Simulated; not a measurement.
All-electron atom: Am8+ in [Hg] 5f3 6p4.

All-electron calculation, scalar-relativistic Kohn-Sham, exchange-only LDA, spin-polarised, spherical densities, point nucleus; open shells are filled with parallel spins first (spin-orbit coupling, left out, can overturn this in heavy ions). Program: a radial shooting solver on a logarithmic mesh with Libxc functionals.

Energy parts (Ry):
| part | energy |
|---|---|
| total | -60701.5002 |
| kinetic | 72549.3203 |
| electron-nucleus | -154043.0744 |
| Hartree | 21735.4049 |
| exchange | -943.1510 |

Orbitals (lengths in bohr, moments of r in powers of bohr; <r^-3> diverges for s and p1/2):
| orbital | occ. | eigenvalue (Ry) | <r^-3> |
|---|---|---|---|
| 1s up | 1 | -9237.576 | - |
| 1s down | 1 | -9237.566 | - |
| 2s up | 1 | -1755.576 | - |
| 2s down | 1 | -1755.569 | - |
| 2p up | 3 | -1442.020 | 54520 |
| 2p down | 3 | -1442.011 | 54520 |
| 3s up | 1 | -454.1832 | - |
| 3s down | 1 | -454.1446 | - |
| 3p up | 3 | -367.9026 | 13390 |
| 3p down | 3 | -367.8623 | 13390 |
| 3d up | 5 | -297.0219 | 1443 |
| 3d down | 5 | -296.9885 | 1443 |
| 4s up | 1 | -124.1134 | - |
| 4s down | 1 | -124.0798 | - |
| 4p up | 3 | -95.97850 | 3586 |
| 4p down | 3 | -95.94571 | 3586 |
| 4d up | 5 | -69.06770 | 354.6 |
| 4d down | 5 | -69.03174 | 354.6 |
| 4f up | 7 | -41.00522 | 80.43 |
| 4f down | 7 | -40.95921 | 80.46 |
| 5s up | 1 | -34.49337 | - |
| 5s down | 1 | -34.35461 | - |
| 5p up | 3 | -25.58377 | 895.7 |
| 5p down | 3 | -25.41245 | 901.5 |
| 5d up | 5 | -16.55042 | 74.56 |
| 5d down | 5 | -16.34026 | 75.39 |
| 5f up | 3 | -8.10189 | 10.28 |
| 5f down | 0 | -7.83512 | 10.49 |
| 6s up | 1 | -11.40323 | - |
| 6s down | 1 | -11.09658 | - |
| 6p up | 3 | -8.85261 | 202.7 |
| 6p down | 1 | -8.55764 | 199.6 |
| 6d up | 0 | -6.20779 | 15.41 |
| 6d down | 0 | -5.96792 | 14.58 |
| 7s up | 0 | -5.38746 | - |
| 7s down | 0 | -5.24512 | - |

The highest occupied level is 5f up at -110.23 eV. Summed over all electrons, <r^2> = 33.59 bohr^2, which gives a Langevin (diamagnetic) susceptibility term of -26.6 x 10^-6 cm^3/mol. The density falls to 0.001 e/bohr^3 at r = 2.89 bohr. Spin moment in Bohr magnetons: 5. For comparison, the ionisation energy in NIST's Atomic Spectra Database is 125 eV (theoretical). In exact Kohn-Sham theory the highest level is minus the ionisation energy; the functional's error, spin-orbit coupling or QED terms that a run lacks, the filling of open shells and the uncertainty of a tabulated value can all part the two.

Time and hardware: the run behind this needed 0.36 s of wall time on one thread (processor not recorded).
